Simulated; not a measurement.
Vertical singlet–triplet gap (eV) of eight silicon and germanium compounds: PBE beside PBE0, computed with an electronic-structure code for isolated molecules in the bases named; differences from unrounded values. The eight are the first of their class met in an unordered collection, after screening for sound electronic states; none was chosen by its value. Functionals give these values as differences of separate SCF runs (ΔSCF), EOM-CCSD as a root; each molecule has one DFT geometry for both levels.

| molecule | basis | PBE0 |
|---|---|---|
| C₂H₃ClF₂Si, SMILES F/C=C\[Si@H](F)Cl | def2-SVPD | 4.12 |
| ClH₅O₂Si₂, SMILES O[SiH](O)[SiH2]Cl | def2-SVPD | 5.21 |
| C₂H₇ClGe, SMILES C[CH2][GeH2][Cl] | def2-SVPD | 6.42 |
| dichloro(silyloxy)silane (Cl₂H₄OSi₂), SMILES [SiH](O[SiH3])(Cl)Cl | def2-SVPD | 7.21 |
| C2H9NSi2, SMILES C1N([SiH3])C[SiH2]1 | def2-TZVPD | 4.89 |
| C3H10OSi2, SMILES C(C)(=O)[SiH2][SiH2]C | def2-SVPD | 2.81 |
| CH9NOSi3, SMILES [SiH3][C@H]1N[SiH2]O[SiH2]1 | def2-SVPD | 5.33 |
| CH9ClOSi3, SMILES C[Si@H]([SiH2][SiH2]O)Cl | def2-SVPD | 5.38 |

### Question
Estimate the PBE values and say how PBE differs from PBE0 over the set. (Estimate from the structure and the level; the computed values follow.)

### Answer

| molecule | PBE | difference |
|---|---|---|
| C₂H₃ClF₂Si, SMILES F/C=C\[Si@H](F)Cl | 4.23 | 0.11 |
| ClH₅O₂Si₂, SMILES O[SiH](O)[SiH2]Cl | 4.83 | -0.37 |
| C₂H₇ClGe, SMILES C[CH2][GeH2][Cl] | 5.95 | -0.47 |
| dichloro(silyloxy)silane (Cl₂H₄OSi₂), SMILES [SiH](O[SiH3])(Cl)Cl | 6.55 | -0.66 |
| C2H9NSi2, SMILES C1N([SiH3])C[SiH2]1 | 4.55 | -0.34 |
| C3H10OSi2, SMILES C(C)(=O)[SiH2][SiH2]C | 2.82 | 0.01 |
| CH9NOSi3, SMILES [SiH3][C@H]1N[SiH2]O[SiH2]1 | 4.99 | -0.34 |
| CH9ClOSi3, SMILES C[Si@H]([SiH2][SiH2]O)Cl | 4.97 | -0.41 |
PBE lies below PBE0 in 6 and above it in 2 of the eight; the mean signed difference is -0.31 and the largest -0.66 eV.
